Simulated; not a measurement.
Reactions of H₆O₃Si₂, SMILES `O[SiH2]O[SiH2]O`.

Gas-phase electronic energies from the program, PBE0-D4/def2-TZVP geometries. CBS: MP2 limit from def2 TZ/QZ plus the TZ coupled-cluster correction, frozen cores. This one scheme is used for every species, atoms too. Functionals use def2-TZVPP. No spin–orbit coupling; open shells (•) take unrestricted orbitals. Spin–orbit coupling would lower the free atoms: a little for Cl. def2 core potentials past Kr. Bonds to Cd, Ga, Ge, Te are less sure, by a few kJ/mol each and by 10 to 20 or more in all where they break to atoms, as the def2 sets lack core-valence functions. Scalar relativity is left out up to krypton. One conformer a species, not always the lowest.

| reaction | CCSD(T)/CBS(def2) (kJ/mol) |
| --- | --- |
| `O[SiH2]O[SiH2]O` + Cl• → `O[SiH]O[SiH2]O`• + HCl | -30 |
| `O[SiH2]O[SiH2]O` + `O[Si](F)(Cl)Cl` → `O[SiH2]O[Si](F)(Cl)Cl` + `O[SiH2]O` | -3 |
| `O[SiH2]O[SiH2]O` + `CO[SiH2]S` → `CO[SiH2]S[SiH2]O` + `O[SiH2]O` | 39 |
| `O[SiH2]O[SiH2]O` + `C[S][Cd][S]C` → `C[SiH](O)O[SiH2]O` + `C[S][Cd][SH]` | ? |
| `O[SiH2]O[SiH2]O` + `[CH3][Ge]([NH2])([F])[Cl]` → `O[SiH2]O[SiH2]Cl` + `[CH3][Ge]([NH2])([OH])[F]` | 36 |
| `O[SiH2]O[SiH2]O` + `CC(N)CO` → `C[SiH2]O[SiH2]O` + `NC(O)CO` | 128 |
| `O[SiH2]O[SiH2]O` + `[F][Al]([F])[SH]` → `O[SiH2]O[SiH2]F` + `[OH][Al]([F])[SH]` | 4 |
| `O[SiH2]O[SiH2]O` + `[NH2][GaH][OH]` → `[NH2][GaH][O][SiH2]O` + `O[SiH2]O` | ? |
| `O[SiH2]O[SiH2]O` + H₂Te → `O[SiH2][TeH]` + `O[SiH2]O` | 63 |
| `O[SiH2]O[SiH2]O` → `[O][SiH2]O`• + `O[SiH2]`• | ? |

(1) Fill in the missing values. (Best estimate.)

Largest T1 diagnostic: 0.019, for `[O][SiH2]O`•.

Results:

(1) The program gave: `O[SiH2]O[SiH2]O` + `C[S][Cd][S]C` → `C[SiH](O)O[SiH2]O` + `C[S][Cd][SH]`: -81.2 kJ/mol; `O[SiH2]O[SiH2]O` + `[NH2][GaH][OH]` → `[NH2][GaH][O][SiH2]O` + `O[SiH2]O`: -7.0 kJ/mol; `O[SiH2]O[SiH2]O` → `[O][SiH2]O`• + `O[SiH2]`•: +598.3 kJ/mol.

Wall times of runs on species here (2 to 14 atoms): PBE0-D4/def2-TZVPP single point (26 runs), 0.2 to 13 s each on 2 to 4 threads, plus one NVIDIA H100 GPU for 4 of the runs; PBE0-D4/def2-TZVP vibrational analysis (18 runs), 1.5 s to 5 min each on 2 to 4 threads, plus one NVIDIA H100 GPU for one of the runs. They ran on various AMD EPYC, Arm Neoverse and Intel Xeon processors (where recorded). Some hosts and some GPUs were shared, so the times are rough. The program was a development build.
